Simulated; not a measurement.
Og9+, configuration [Hg] 5f14 6p5 6d10 (not the ground configuration). Calculated with a radial shooting solver on a logarithmic mesh with Libxc functionals: scalar-relativistic Kohn-Sham, BLYP, spin-polarised, spherical densities, finite nucleus; open shells are filled with parallel spins first (spin-orbit coupling, left out, can overturn this in heavy ions); Fermi nuclear charge, rms radius 6.14 fm (estimated from 0.836 A^(1/3) + 0.57 fm).

Unscreened Slater integrals over Kohn-Sham orbitals (eV). They are taken over the spin-up orbitals.

F0(6d,6d): 20.130
F2(6d,6d): 11.026
F4(6d,6d): 7.5990
F0(6d,6p): 22.004
F2(6d,6p): 11.495
G1(6d,6p): 13.360
G3(6d,6p): 8.5671
F0(6d,5f): 24.479
F2(6d,5f): 8.1819
F4(6d,5f): 4.2573
G1(6d,5f): 2.4780
G3(6d,5f): 2.4354
G5(6d,5f): 2.0417
F0(6p,6p): 24.847
F2(6p,6p): 13.687
F0(6p,5f): 29.031
F2(6p,5f): 11.786
G2(6p,5f): 5.0034
G4(6p,5f): 4.1748
F0(5f,5f): 40.227
F2(5f,5f): 20.691
F4(5f,5f): 13.929
F6(5f,5f): 10.417

Derived for the open shells (J is the average intra-shell exchange parameter used in DFT+U). 6p: J = F2/5 = 2.737 eV.

Time and hardware: the run behind this took 0.28 s (wall time) on one thread (processor not recorded).
